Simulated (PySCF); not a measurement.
cyclobutene (C4H6), singlet, geometry from GFN2-xTB. Base run: R2SCAN/6-31G* in PySCF.

Input for PySCF:
```python
from pyscf import gto, scf, dft

mol = gto.M(
    atom='''
C     0.005224   -0.658035    0.811605
C     0.002586    0.670790    0.801108
C    -0.001816   -0.780771   -0.686791
C    -0.004895    0.769811   -0.699039
H     0.010431   -1.406248    1.583546
H     0.004797    1.431119    1.561133
H    -0.890624   -1.244222   -1.112438
H     0.884612   -1.240765   -1.121062
H     0.879713    1.226403   -1.140551
H    -0.895522    1.222946   -1.131927
''',
    basis='6-31g*',
    charge=0,
    spin=0,
    verbose=4,
    symmetry=True,
)

mf = dft.RKS(mol)
mf.xc = 'r2scan'
mf.kernel()
mf.analyze()
```

Each row names what was changed in the base input (with any setting that the change needs).

```json
[
 {"change": "base", "ΔE vs base (mEh)": "0.000", "point group used": "Cs", "SCF cycles": "8"},
 {"change": "symmetry = off", "ΔE vs base (mEh)": "0.000", "point group used": "C1", "SCF cycles": "8"},
 {"change": "irrep_nelec = A':26 A\":4", "ΔE vs base (mEh)": "740.3", "point group used": "Cs", "SCF cycles": "18"},
 {"change": "irrep_nelec = A':22 A\":8", "ΔE vs base (mEh)": "629.0", "point group used": "Cs", "SCF cycles": "13"}
]
```
